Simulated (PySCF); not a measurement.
Someone meant to run CASSCF(10,8)/6-31G* (PySCF) on hydrogen selenide (H2Se), singlet, geometry from GFN2-xTB.

PySCF was given this input:
```python
from pyscf import gto, scf, mcscf
import numpy

mol = gto.Mole()
mol.atom = '''
    Se   -0.00123714    0.05577584    0.00058697
    H    -1.00711867   -0.97102495   -0.00706038
    H     1.04918136   -0.92535370   -0.01289676
'''
mol.basis = '6-31g*'
mol.verbose = 3
mol.build()

mf = scf.RHF(mol)
mf.kernel()
mc = mcscf.CASSCF(mf, 8, 11)
mc.fix_spin_(ss=0.0)
mc.kernel()
occ = numpy.linalg.eigvalsh(mc.fcisolver.make_rdm1(mc.ci, mc.ncas, mc.nelecas))[::-1]
ss = mc.fcisolver.spin_square(mc.ci, mc.ncas, mc.nelecas)[0]
print('natural occupations', occ.round(4), ' <S^2>', round(ss, 4))
```

What the program printed (banner, timings and long lists left out):

```
converged SCF energy = -2400.69002121106
Traceback (most recent call last):
  File "input.py", line 18, in <module>
  File "site-packages/pyscf/mcscf/mc1step.py", line 870, in kernel
  File "site-packages/pyscf/mcscf/casci.py", line 875, in check_sanity
  File "site-packages/pyscf/mcscf/casci.py", line 825, in ncore
AssertionError
```

Task: Why isn't this the intended calculation, and what should change?

Result: The active electrons leave an odd number for the core. The run stops with an error: `AssertionError`. Mend: 10 active electrons.
```diff
 mf.kernel()
-mc = mcscf.CASSCF(mf, 8, 11)
+mc = mcscf.CASSCF(mf, 8, 10)
 mc.fix_spin_(ss=0.0)
```
The mended run converges to -2400.73552 Eh.
